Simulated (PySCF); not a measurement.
Work out the structure from these simulated measurements.

Formula: C8H20BN.

| Property | Result |
| --- | --- |
| Rotational structure | rotational constants A, B, C: 3.103, 0.591, 0.569 GHz [PBE0-D3(BJ)/def2-SVP] |
| NMR, other nuclei | isotropic shieldings of nuclei other than C and H, by class: 116 (1 B), 222 (1 N) ppm [GIAO HF/pcSseg-1] |
| 1H NMR | chemical shifts (computed TMS as zero) by class: 2.31 (3 H), 2.19 (3 H), 2.18 (1 H), 2.12 (1 H), 1.95 (1 H), 1.88 (1 H), 1.50 (1 H), 1.25 (1 H), 1.02 (3 H), 0.93 (1 H), 0.90 (1 H), 0.76 (1 H), 0.55 (1 H), 0.17 (1 H) ppm [GIAO HF/pcSseg-1] |
| Dipole | 4.46 D [HF/pcSseg-1] |
| 13C NMR | chemical shifts (computed TMS as zero) by class: 64.5 (1 C), 48.7 (1 C), 46.5 (1 C), 36.1 (1 C), 34.1 (1 C), 21.8 (1 C), 16.5 (1 C), 16.0 (1 C) ppm [GIAO HF/pcSseg-1] |

Electronic properties: PySCF, gas phase, density fitting. Levels stand in brackets. Geometry: PBE0-D3(BJ)/def2-SVP, one conformer, isolated molecule. Each NMR value is the plain mean over a class of atoms that symmetry, rotation or inversion makes alike.

**Question.** Propose a structure and show how it fits.

**Answer.** Numbering: `[CH3:1][CH2:2][CH2:3][C@H:4]1[CH2:5][BH2-:6][N+:7]([CH3:8])([CH3:9])[CH2:10]1`. 8 carbons fall into 8 classes; from least to most shielded: ring sp3 carbon bound to nitrogen [C10] (64.5 ppm), N-methyl carbon [C9] (48.7 ppm), N-methyl carbon [C8] (46.5 ppm), chain CH2 carbon [C3] (36.1 ppm), sp3 CH carbon [C4] (34.1 ppm), chain CH2 carbon [C2] (21.8 ppm), methyl carbon [C1] (16.5 ppm), ring sp3 carbon bound to boron [C5] (16.0 ppm). Hydrogen classes from least to most shielded: 3 H on an N-methyl carbon, C9 (2.31 ppm, a mean of values up to 0.6 ppm apart in this geometry), 3 H on an N-methyl carbon, C8 (2.19 ppm, a mean of values up to 1.3 ppm apart in this geometry), 1 H on a four-coordinate boron, B6 (2.18 ppm), 1 H on a four-coordinate boron, B6 (2.12 ppm), 1 H on an sp3 carbon bound to nitrogen, C10 (1.95 ppm), 1 H on an sp3 carbon bound to nitrogen, C10 (1.88 ppm), 1 H on a chain CH2 carbon, C2 (1.50 ppm), 1 H on an sp3 CH carbon, C4 (1.25 ppm), 3 H on a methyl carbon, C1 (1.02 ppm), 1 H on a chain CH2 carbon, C3 (0.93 ppm), 1 H on a chain CH2 carbon, C2 (0.90 ppm), 1 H on an sp3 carbon bound to boron, C5 (0.76 ppm); 2 more classes are left out. The other shieldings belong to: 116 ppm, four-coordinate boron [B6]; 222 ppm, nitrogen bonded to B and 3 C [N7]. The optimised geometry has point group C1 and is an asymmetric top. Structure: `CCC[C@H]1C[BH2-][N+](C)(C)C1`. Computed isomers that give other values at the same levels: `CC(C)[C@H]1C[BH2-][N+](C)(C)C1` (13C chemical shifts (computed TMS as zero) by class: 62.9 (1 C), 47.6 (1 C), 44.5 (1 C), 39.1 (1 C), 32.1 (1 C), 22.0 (1 C), 21.8 (1 C), 15.5 (1 C) ppm). The assignments are read from this structure; whether some other isomer fits the data as well wasn't checked. The mirror image fits equally.

Wall-clock times with 30 atoms in the input: HF/pcSseg-1 NMR shielding (2 runs), 31 to 78 s each; PBE0-D3(BJ)/def2-SVP geometry optimisation, 2.5 min. They ran on one thread of Arm Neoverse N1 or Arm Neoverse V2. The times give a sense of scale, and aren't a controlled comparison. The hosts were shared with other jobs, which can slow a run.
